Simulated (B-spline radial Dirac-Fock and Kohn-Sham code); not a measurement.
Electron momentum distribution of Pu⁴¹⁺: Compton profiles

System: Pu⁴¹⁺ in the configuration [Kr] 4d10 4f7.

These are calculated numbers from a radial atomic solver; the model is the impulse approximation on Dirac-Fock orbitals of the configuration average with a finite nucleus. pz is in atomic units of momentum; subshell profiles are per electron, for a selection of subshells; open shells are spread over both j values by their weights.

```csv
pz,J total,J 2p1/2,J 4p3/2,J 4d5/2,J 4f7/2
0,2.157,0.0124,0.0717,0.0537,0.0405
0.6,2.151,0.0124,0.0717,0.0537,0.0405
0.8,2.147,0.0124,0.0717,0.0537,0.0405
1,2.142,0.0124,0.0716,0.0537,0.0405
1.2,2.135,0.0124,0.0715,0.0537,0.0405
1.4,2.127,0.0124,0.0714,0.0537,0.0405
1.6,2.118,0.0124,0.0711,0.0537,0.0405
1.8,2.108,0.0124,0.0708,0.0537,0.0405
2,2.096,0.0124,0.0703,0.0537,0.0405
2.5,2.061,0.0124,0.0686,0.0536,0.0405
3,2.017,0.0124,0.0659,0.0533,0.0405
4,1.902,0.0124,0.0573,0.0519,0.0404
5,1.755,0.0123,0.0456,0.0486,0.0399
7,1.407,0.0123,0.0221,0.0362,0.0369
10,0.9352,0.0122,0.00711,0.0148,0.0263
15,0.5080,0.0117,0.00558,0.00297,0.00955
20,0.3064,0.0107,0.00232,0.00261,0.00277
30,0.1282,0.00791,0.000436,0.00115,0.000233
40,0.06221,0.00509,0.000388,0.000312,2.55e-05
60,0.02056,0.00180,0.000125,2.45e-05,< 1e-6
100,0.004936,0.000260,9.54e-06,< 1e-6,< 1e-6
```

J(0) = 2.157. The 4d5/2 subshell gives the largest part, 15 %.

Mean momentum ⟨p⟩ by subshell (a.u.): 1s1/2 116, 2s1/2 41.2, 2p1/2 53.4, 2p3/2 42.4, 3s1/2 20.5, 3p1/2 24.3, 3p3/2 21.1, 3d3/2 25.3, 3d5/2 24.3, 4s1/2 11.5, 4p1/2 13.0, 4p3/2 11.7, 4d3/2 13.3, 4d5/2 12.9, 4f5/2 14.4, 4f7/2 14.2.
